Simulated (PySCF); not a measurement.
Numbering as in the mapped SMILES `[CH2:1]=[CH:2][P@TB16:3]([CH3:4])([CH3:5])([CH:6]=[CH2:7])[CH:8]=[CH2:9]`. Each H is labelled by its parent atom. Ha(C1), Ha(C7), Ha(C9) are cis to P3; Hb(C1), Hb(C7), Hb(C9) are trans to P3.

All values are calculated (PySCF): GIAO PBE0/pcSseg-1 shieldings, geometry from GFN2-xTB. Isolated molecule, one conformer, one averaged value for each set of equivalent atoms, non-relativistic.

δ = σ(ref) − σ, references computed at the same level: ¹³C against TMS.

Do the ¹³C shifts follow the atomic charges (in e)? Tabulate both.

Answers


```csv
atoms,hybridisation,δ (ppm),σ para (ppm),Hirshfeld,IAO,Mulliken,ESP-fitted
C6,sp2,172.5,-254,-0.12,-0.43,-0.50,-0.31
C2,sp2,152.8,-229,-0.09,-0.37,-0.36,-0.35
C8,sp2,145.1,-223,-0.08,-0.37,-0.37,-0.26
C1,sp2,140.0,-210,-0.08,-0.28,-0.11,-0.32
C9,sp2,128.8,-198,-0.08,-0.29,-0.10,-0.33
C7,sp2,127.2,-196,-0.12,-0.32,-0.12,-0.38
C5,sp3,34.6,-106,-0.22,-0.72,-0.52,-0.80
C4,sp3,26.1,-93,-0.16,-0.63,-0.34,-0.75
```

Correlation coefficients of δ with charge over these carbons: Hirshfeld +0.80, IAO +0.83, Mulliken +0.23, ESP-fitted +0.97; with the paramagnetic shielding -1.00. Among the 6 sp2 carbons alone: Hirshfeld -0.31, IAO -0.87, Mulliken -0.91, ESP-fitted +0.41. With so few points, grouped by hybridisation, these coefficients are fragile. Charge is one influence among several: hybridisation and low-lying excitations act through the paramagnetic term.

Shifts are as computed. Against solution values, carbons near 30 ppm lie about +3 ppm off and those near 130 ppm about +5 ppm. Of 1211 compounds with measured shifts, 218 miss one by over three times the rms of a fit or turn the order of signals round; such compounds aren't used in these exercises.

Cost: the PBE0/pcSseg-1 NMR shielding run behind this (24 atoms in its input) took 97 s of wall time on one thread (processor not recorded).
